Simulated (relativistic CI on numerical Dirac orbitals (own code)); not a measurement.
Radial Dirac CI calculation of Rf²⁺.

Command:

```sh
python run_levels.py task.json out
```

Input:

```
atom Rf  Z=104  charge=2  electrons=102
nucleus A=267  rms_radius_fm=5.9532
hamiltonian dirac-coulomb  breit=on  qed=on  c_scale=1
orbitals kli  potential=per-configuration
slater_scale 1.2
correlation none
mixing on
grid step=0.0125 r_max=107.9
scf mixing=0.4 start=green max_iterations=150 tolerance=2e-08 node_fill=0.05
configurations
  [Rn] 5f14 7s2
  [Rn] 5f14 6d 7s
  [Rn] 5f14 6d2
end
```

Output:

```
SCF 1: [Rn] 5f14 7s2
 iter      energy (Ha)   residual   last orbital (Ha)
    1    -38627.811180   3.18e+00     -1.47518
    2    -38686.518040   1.27e+00     -0.96533
    3    -38691.069161   4.83e-01     -0.85072
    4    -38691.882628   2.12e-01     -0.83747
    5    -38691.973322   5.30e-02     -0.82365
    6    -38691.967213   2.47e-02     -0.81835
    7    -38691.973642   4.31e-03     -0.82036
    8    -38691.975314   2.31e-03     -0.82102
    9    -38691.974849   1.88e-04     -0.82076
   10    -38691.974805   1.58e-05     -0.82073
   11    -38691.974808   1.11e-06     -0.82074
   12    -38691.974807   4.53e-07     -0.82074
   13    -38691.974807   2.11e-09     -0.82074
SCF 2: [Rn] 5f14 6d 7s
 iter      energy (Ha)   residual   last orbital (Ha)
    1    -38626.613652   3.21e+00     -1.47518
    2    -38686.513669   1.26e+00     -0.95218
    3    -38690.977873   5.00e-01     -0.88551
    4    -38691.802311   2.20e-01     -0.88966
    5    -38691.909721   3.28e-02     -0.87616
    6    -38691.924170   8.29e-03     -0.87601
    7    -38691.925794   3.66e-03     -0.87649
    8    -38691.926994   1.20e-03     -0.87699
    9    -38691.926776   1.25e-04     -0.87691
   10    -38691.926751   3.02e-06     -0.87690
   11    -38691.926750   3.83e-07     -0.87690
   12    -38691.926750   4.32e-08     -0.87690
   13    -38691.926750   2.58e-09     -0.87690
SCF 3: [Rn] 5f14 6d2
 iter      energy (Ha)   residual   last orbital (Ha)
    1    -38625.334885   3.23e+00     -1.98334
    2    -38686.440518   1.26e+00     -0.94770
    3    -38690.899662   4.91e-01     -0.76098
    4    -38691.735338   2.22e-01     -0.74982
    5    -38691.839897   5.42e-02     -0.72376
    6    -38691.834922   2.80e-02     -0.71424
    7    -38691.842569   2.64e-03     -0.71854
    8    -38691.843616   2.20e-03     -0.71958
    9    -38691.843271   3.50e-04     -0.71915
   10    -38691.843204   3.08e-06     -0.71907
   11    -38691.843203   1.75e-06     -0.71908
   12    -38691.843203   1.04e-07     -0.71908
   13    -38691.843203   3.08e-09     -0.71908
orbital energies (Ha): 5d3/2 -7.3394  5d5/2 -6.6725  5f5/2 -1.4529  5f7/2 -1.3447  6s -3.5696  6p1/2 -2.5639  6p3/2 -1.7956  7s -0.8207
configuration averages (Ha): Dirac-Coulomb, Breit, QED
  7s2                         -38691.974807   59.491639   42.802965
  7s 6d                       -38691.926750   59.490807   42.801522
  6d2                         -38691.843203   59.489966   42.800091
levels: no., configuration, term, J, E (cm-1), weight
   1 7s2                    1S   0                0.0  0.93
   2 7s 6d                  3D   1             7090.2  1.00
   3 7s 6d                  3D   2             8388.0  0.86
   4 7s 6d                  3D   3            13248.7  1.00
   5 7s 6d                  1D   2            15590.8  0.43
   6 6d2                    3F   2            21196.1  0.85
   7 6d2                    3F   3            24307.5  1.00
   8 6d2                    3F   4            28650.1  0.95
   9 6d2                    3P   0            33007.0  0.97
  10 6d2                    3P   1            34753.7  1.00
  11 6d2                    3P   2            36280.5  0.89
  12 6d2                    1G   4            39913.1  0.95
  13 6d2                    1D   2            45620.4  0.61
  14 6d2                    1S   0            65566.9  0.91
lowest total energy -38589.699783 Ha
end: converged
```

Against the reference input this run has: Slater scale 1.2. The reference run ends at -38589.695241 Ha with Breit and QED terms.

With so few configurations and no correlation, terms lie too far apart (by 10 to 50 % or more near neutrality), their order can be wrong, and levels of other configurations are missing.

Run time about 0.51 s of CPU on one thread of Neoverse-V1 (shared host).
